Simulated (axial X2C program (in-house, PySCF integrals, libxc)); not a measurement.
## HDsH⁺: the levels of the configuration d7 s0 p(π)0

Calculated with an in-house all-electron X2C program for linear molecules (integrals from PySCF): two-component X2C with atomic mean-field Coulomb and Gaunt terms, basis H dyall-v3z, Ds dyall-v3z (cores contracted in-house). Orbitals come from Hartree–Fock averaged over the configuration Ds d7 s0 p(π)0; CI then distributes these electrons over the d, s, p(π) shells of Ds.

H–Ds–H held linear, both bonds 1.689 Å (near the minimum of the configuration average).

Active spinors (ω > 0):

```json
{"shell": "d", "ω": "3/2", "ε (eV)": "-19.70", "character": "99% Ds d"}
{"shell": "d", "ω": "1/2", "ε (eV)": "-19.12", "character": "77% Ds d, 16% Ds s"}
{"shell": "d", "ω": "1/2", "ε (eV)": "-17.29", "character": "74% Ds d, 21% Ds s"}
{"shell": "d", "ω": "5/2", "ε (eV)": "-17.12", "character": "100% Ds d"}
{"shell": "d", "ω": "3/2", "ε (eV)": "-17.06", "character": "96% Ds d"}
{"shell": "s", "ω": "1/2", "ε (eV)": "-1.27", "character": "51% Ds s, 38% Ds d, 8% H s"}
{"shell": "p(π)", "ω": "1/2", "ε (eV)": "-5.17", "character": "90% Ds p"}
{"shell": "p(π)", "ω": "3/2", "ε (eV)": "-3.96", "character": "96% Ds p"}
```

Lowest levels of this model:

| Ω | energy (cm⁻¹) | g∥ | configuration |
| --- | --- | --- | --- |
| 5/2 | 0 | 6.42 | 100% d7 |
| 1/2 | 332 | 1.30 | 100% d7 |
| 3/2 | 484 | 3.80 | 100% d7 |
| 7/2 | 1102 | 9.06 | 100% d7 |
| 3/2 | 1346 | 3.90 | 100% d7 |
| 9/2 | 1885 | 11.62 | 100% d7 |
| 1/2 | 11695 | 0.96 | 100% d7 |
| 5/2 | 12900 | 6.37 | 100% d7 |
| 3/2 | 13847 | 3.89 | 100% d7 |
| 1/2 | 14056 | 0.75 | 100% d7 |
| 7/2 | 14092 | 8.41 | 100% d7 |
| 5/2 | 15374 | 6.00 | 100% d7 |
| 1/2 | 15798 | 1.26 | 100% d7 |
| 3/2 | 16333 | 2.36 | 100% d7 |
| 9/2 | 19765 | 9.82 | 100% d7 |
| 5/2 | 20451 | 6.83 | 100% d7 |
| 7/2 | 22002 | 8.02 | 100% d7 |

g∥ is the magnitude of 2⟨Lz + ge Sz⟩ for the +Ω component.

(1) From Ω and g∥ of the lowest level, whose 2⟨Lz + ge Sz⟩ is positive, find ⟨Sz⟩ and ⟨Lz⟩ (ge = 2.0023).

Occupations of the active spinors in the lowest level by ω, shell by shell in order of energy: -5/2: 0.03; -3/2: 0.97 0.27 0.00; -1/2: 0.98 0.74 0.00 0.00; 1/2: 0.95 0.77 0.00 0.00; 3/2: 0.98 0.30 0.00; 5/2: 1.00. The leading determinant has weight 0.69 among 1119.

This point took 5.9 s on 1 thread of Arm Neoverse N1, on a shared host.

There is no dynamic correlation: spin–orbit spacings and, for f shells, spacings inside one term are the most reliable numbers, splittings between terms come out too wide, and energies between configurations are not reliable, so the lowest level need not be the ground state of the molecule. For d shells the ligand-field splittings (σ, π, δ) and their order can be off by a thousand cm⁻¹ or more. At most 4 roots were kept for each Ω > 0 (twice that for Ω = 0) within 3.2 eV of the lowest, so higher up levels can be missing between those listed; levels with Ω > 0 are doubly degenerate and listed once, Ω = 0 levels singly. Some active spinors are only partly of the character that their shell is named for, so the shell names and counts are nominal. States that fill the shells left empty in the average are placed too high. Along the bond the averaged SCF switches between close solutions, so this one may not be the lowest. The molecule was held linear; bending was not examined.

## Answers

(1) Ω = ⟨Lz⟩ + ⟨Sz⟩ = 5/2 and ⟨Lz⟩ + ge⟨Sz⟩ = 3.210, so ⟨Sz⟩ = 0.71 and ⟨Lz⟩ = 1.79.
